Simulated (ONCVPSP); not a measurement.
Plane-wave convergence, ONCV potential for U (Z = 92)

ONCVPSP 4.0.1 input, shortened (lines: element, Z, core and valence counts, functional; n l f; lmax; l rc ep ncon nbas qcut; lloc lpopt rc5 dvloc0; l nproj debl; icmod fcfact rcfact), PBE, scalar-relativistic:

```
  U 92.00   13    4        4      upf
    1    0    2.00
    2    0    2.00
    2    1    6.00
    3    0    2.00
    3    1    6.00
    3    2   10.00
    4    0    2.00
    4    1    6.00
    4    2   10.00
    4    3   14.00
    5    0    2.00
    5    1    6.00
    5    2   10.00
    5    3    4.00
    6    0    2.00
    6    1    6.00
    7    0    2.00
    3
    0    2.75    0.00    4    8    3.60
    1    2.30    0.00    3    6    5.80
    2    2.85    0.12    4    7    3.40
    3    1.95    0.00    3    8   10.30
    4    4    1.40    0.00
    0    2    1.40
    1    2    2.80
    2    3    3.80
    3    2    0.80
    2    0.30    0.85
```

In the d channel the program set the typed energies aside and used 0.050, 3.850, 7.650 Ha.

**Question.** For each optimised wave give the share of its norm inside rc, the residual kinetic energy above qcut (Ha) and the cutoffs (Ha) for errors of 10, 1, 0.1 and 0.01 mHa per electron.

**Answer.**

| wave | norm inside rc | residual KE | 10 mHa | 1 mHa | 0.1 mHa | 0.01 mHa |
| --- | --- | --- | --- | --- | --- | --- |
| 6s | 0.986 | 3.4e-05 | 2.2 | 3.0 | 5.2 | 18.7 |
| 7s | 0.130 | 1.5e-04 | 1.9 | 3.1 | 7.5 | 27.4 |
| 6p | 0.789 | 2.0e-06 | 7.5 | 11.0 | 13.3 | 15.4 |
| p projector 2 | 0.161 | 2.7e-05 | 9.2 | 12.8 | 15.7 | 23.9 |
| d projector 1 | 0.067 | 9.6e-06 | 2.1 | 3.5 | 4.8 | 5.8 |
| d projector 2 | 0.142 | 4.1e-02 | 6.4 | 8.5 | 18.1 | 29.0 |
| d projector 3 | 0.144 | 1.7e+00 | 13.6 | 20.7 | 36.7 | 40.8 |
| 5f | 0.736 | 9.7e-06 | 28.6 | 34.6 | 39.5 | 50.5 |
| f projector 2 | 0.129 | 5.3e-09 | 26.9 | 33.7 | 39.1 | 43.5 |

The occupied waves need 35 Ha and 39 Ha for 1 and 0.1 mHa. Note: no bound ghost flagged; GHOST(+) flagged for s at 14.0 eV, p at 134.2 eV, d at 286.8 eV. 4 of 4 tests not solved or not reliable.

Run time: the ONCVPSP run behind this took 6.5 s (wall time) on one thread (processor not recorded).
